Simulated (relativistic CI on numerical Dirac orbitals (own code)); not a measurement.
# Line list: Electric-dipole lines, Md LXVII

Computed by Dirac-Coulomb-Breit CI, orbitals from a KLI potential per configuration, QED by a radiative potential, unscaled Slater integrals (own radial code, finite nucleus).

CI space (outside the closed core [Ar] 3d10): 4s2 4p5, 4s2 4p4 4d, 4s 4p6, 4s2 4p4 4f, 4s 4p5 4d, 4s 4p5 4f, 4s2 4p3 4d 4f, 4s 4p4 4d2, 4p6 4d, 4p6 4f, 4s 4p4 4f2, 4s2 4p4 5s, 4p5 4d 4f, 4s2 4p3 4f 5s, 4s2 4p4 5p, 4s 4p4 4d 5s, 4p6 5s, 4s2 4p4 5d, 4s 4p5 5s, 4s2 4p4 5f, 4s2 4p4 5g, 4s 4p5 5p, 4p5 4f 5s, 4s 4p5 5d, 4s2 4p4 6s, 4s 4p5 5f, 4s2 4p4 6p, 4s2 4p3 4d2, 4s2 4p2 4d3, 4s2 4p2 4d2 4f, 4s 4p3 4d3, 4s 4p3 4d2 4f, 4s2 4p2 4d2 5s, 4p5 4d2, 4p4 4d3, 4p4 4d2 4f, 4p4 4d2 5s, 4p5 4d 5s, 4p4 4d 4f 5s, 4p4 4d 5s2, 4s2 4p3 5s2, 4s2 4p2 4d 5s2, 4s2 4p2 4f 5s2, 4s 4p3 4d 5s2, 4s 4p3 4f 5s2. Double excitations out of closed p, d and f shells are left out; levels of such configurations are missing from the list, as are those of other unlisted configurations, and high levels can miss mixing partners. These lack a partner that the ground configuration has and come out too high: 4s2 4p4 5p, 4s2 4p4 5d, 4s 4p5 5s, 4s2 4p4 5f, 4s2 4p4 5g.

| λ vac (Å) | Lower | Upper | A (s⁻¹) | gf | Branching (%) |
| --- | --- | --- | --- | --- | --- |
| 15.394 | 4s2 4p4 4d 2D_3/2 [6] | 4s2 4p3 4d2 2D°_3/2 [181] | 2.72e+13 | 3.86e+00 | 93.2 |
| 15.405 | 4s2 4p4 4d 4D_5/2 [3] | 4s2 4p3 4d2 4D°_3/2 [166] | 1.48e+13 | 2.11e+00 | 65.8 |
| 15.409 | 4s2 4p4 4d 2F_7/2 [5] | 4s2 4p3 4d2 2D°_5/2 [170] | 2.05e+13 | 4.39e+00 | 73.6 |
| 15.446 | 4s2 4p4 4d 4F_9/2 [8] | 4s2 4p3 4d2 4D°_7/2 [223] | 2.11e+13 | 6.05e+00 | 98.7 |
| 15.450 | 4s2 4p4 4d 2F_7/2 [5] | 4s2 4p3 4d2 2F°_7/2 [165] | 2.15e+13 | 6.14e+00 | 84.1 |
| 15.495 | 4s2 4p4 4d 2F_7/2 [7] | 4s2 4p3 4d2 4P°_5/2 [219] | 2.07e+13 | 4.47e+00 | 97.5 |
| 15.497 | 4s2 4p4 4d 4D_5/2 [3] | 4s2 4p3 4d2 2D°_5/2 [159] | 9.66e+12 | 2.09e+00 | 64.9 |
| 15.536 | 4s2 4p4 4d 4F_9/2 [8] | 4s2 4p3 4d2 2G°_9/2 [218] | 9.78e+12 | 3.54e+00 | 79.7 |
| 15.570 | 4s2 4p4 4d 2D_5/2 [10] | 4s2 4p3 4d2 2F°_5/2 [234] | 1.94e+13 | 4.23e+00 | 89.6 |
| 15.573 | 4s2 4p4 4d 2D_5/2 [10] | 4s2 4p3 4d2 2F°_7/2 [233] | 1.62e+13 | 4.70e+00 | 97.0 |
| 15.579 | 4s2 4p5 2P°_3/2 [1] | 4s2 4p4 4d 2P_1/2 [63] | 2.55e+13 | 1.85e+00 | 100.0 |
| 15.603 | 4s2 4p4 4d 2F_7/2 [7] | 4s2 4p3 4d2 4F°_7/2 [216] | 1.29e+13 | 3.75e+00 | 92.8 |
| 15.605 | 4s2 4p4 4d 4F_9/2 [8] | 4s2 4p3 4d2 4G°_11/2 [217] | 1.49e+13 | 6.53e+00 | 100.0 |
| 15.613 | 4s2 4p4 4d 2F_7/2 [7] | 4s2 4p3 4d2 2G°_9/2 [215] | 1.09e+13 | 4.00e+00 | 76.4 |
| 15.622 | 4s2 4p5 2P°_3/2 [1] | 4s2 4p4 4d 2P_3/2 [62] | 1.55e+13 | 2.26e+00 | 99.9 |
| 15.655 | 4s2 4p5 2P°_3/2 [1] | 4s2 4p4 4d 2D_5/2 [61] | 1.57e+13 | 3.47e+00 | 100.0 |
| 29.753 | 4s2 4p4 4d 2F_7/2 [5] | 4s2 4p4 4f 2G°_9/2 [38] | 3.73e+12 | 4.95e+00 | 99.8 |
| 30.312 | 4s2 4p4 4d 4D_5/2 [3] | 4s2 4p4 4f 4F°_7/2 [37] | 2.20e+12 | 2.42e+00 | 93.0 |
| 32.086 | 4s2 4p5 2P°_3/2 [1] | 4s2 4p4 4d 2D_5/2 [12] | 2.78e+12 | 2.58e+00 | 100.0 |
| 32.983 | 4s2 4p4 4d 2D_5/2 [12] | 4s2 4p3 4d2 2F°_7/2 [56] | 3.47e+12 | 4.53e+00 | 80.2 |

Terms are leading LS components. Brackets give the number of a level in order of energy, since labels repeat. The list gives strong lines, with weight on those to low levels, without lines whose two gauges differ by over a factor of 2.5, among the lowest 400 of 9441 levels, so that lines to higher ones, which can be the strongest, are missing. Levels whose partners in the same complex of configurations lie outside the list can be far off, and so can their lines. Rates are taken at the computed energies, electric ones in the length gauge.

At this charge energies of transitions that change n are usually good to better than 1 %, and those within a shell (Δn = 0) to a few per cent.

LS names give the leading component of a level, which can be under half, so a name can repeat, a term be missing and a line seem to break the LS rules.

The calculation behind this took 21 s of wall time on one thread of Intel Xeon Platinum 8223CL (Skylake/Cascade Lake). The host was shared with other jobs.
